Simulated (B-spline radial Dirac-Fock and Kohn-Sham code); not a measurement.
# Magnetic form factor of the 5d shell of Ra¹²⁺

System: the Ra¹²⁺ ion in the configuration [Xe] 4f14 5d8.

Input file task.json (cfg lists n, l and occupation; rrms is the nuclear radius in fm):

```json
{"items": [{
  "Z": 88,
  "q": 12,
  "cfg": [[1, 0, 2], [2, 0, 2], [2, 1, 6], [3, 0, 2], [3, 1, 6], [3, 2, 10], [4, 0, 2], [4, 1, 6], [4, 2, 10], [4, 3, 14], [5, 0, 2], [5, 1, 6], [5, 2, 8]],
  "A": 226,
  "rrms": 5.7211,
  "do": ["scatter"],
  "s": [0.0, 0.04, 0.05, 0.06, 0.07, 0.09, 0.11, 0.14, 0.17, 0.21, 0.27, 0.33, 0.41, 0.51, 0.63, 0.78, 0.97, 1.2, 1.49, 1.85, 2.3, 2.85, 3.53],
  "pz": [0, 0.1, 0.2, 0.3, 0.4, 0.5, 0.6, 0.8, 1.0, 1.2, 1.4, 1.6, 1.8, 2.0, 2.5, 3.0, 4.0, 5.0, 7.0, 10.0, 15.0, 20.0, 30.0, 40.0, 60.0, 100.0],
  "hv_scatter": [1000, 5000, 10000, 20000, 30000, 50000, 200000, 500000]
}]}
```

Run with: `python xray_run.py task.json out`

Level of theory: Dirac-Fock orbitals of the configuration average with a finite nucleus; a radial finite-basis atomic code. ⟨j_K⟩ is the integral of the 5d radial density with the spherical Bessel function j_K(4πsr), s = sin θ/λ.

| s (Å⁻¹) | ⟨j0⟩ | ⟨j2⟩ | ⟨j4⟩ |
| --- | --- | --- | --- |
| 0 | 1.0000 | 0.0000 | 0.0000 |
| 0.04 | 0.9885 | 0.0046 | 0.0000 |
| 0.05 | 0.9821 | 0.0071 | 0.0000 |
| 0.06 | 0.9743 | 0.0102 | 0.0000 |
| 0.07 | 0.9652 | 0.0138 | 0.0001 |
| 0.09 | 0.9430 | 0.0225 | 0.0002 |
| 0.11 | 0.9159 | 0.0331 | 0.0004 |
| 0.14 | 0.8669 | 0.0518 | 0.0010 |
| 0.17 | 0.8093 | 0.0733 | 0.0021 |
| 0.21 | 0.7221 | 0.1046 | 0.0047 |
| 0.27 | 0.5783 | 0.1522 | 0.0116 |
| 0.33 | 0.4322 | 0.1940 | 0.0226 |
| 0.41 | 0.2556 | 0.2312 | 0.0434 |
| 0.51 | 0.0904 | 0.2400 | 0.0752 |
| 0.63 | -0.0145 | 0.2021 | 0.1101 |
| 0.78 | -0.0373 | 0.1200 | 0.1309 |
| 0.97 | 0.0031 | 0.0315 | 0.1140 |
| 1.2 | 0.0403 | -0.0096 | 0.0621 |
| 1.49 | 0.0348 | 0.0008 | 0.0112 |

Radial moments of the shell: ⟨r²⟩ = 0.9790, ⟨r⁴⟩ = 1.388, ⟨r⁶⟩ = 2.664 in powers of bohr.

Values without a named source are computed, but for edge energies of neutral atoms, which are taken from tables.
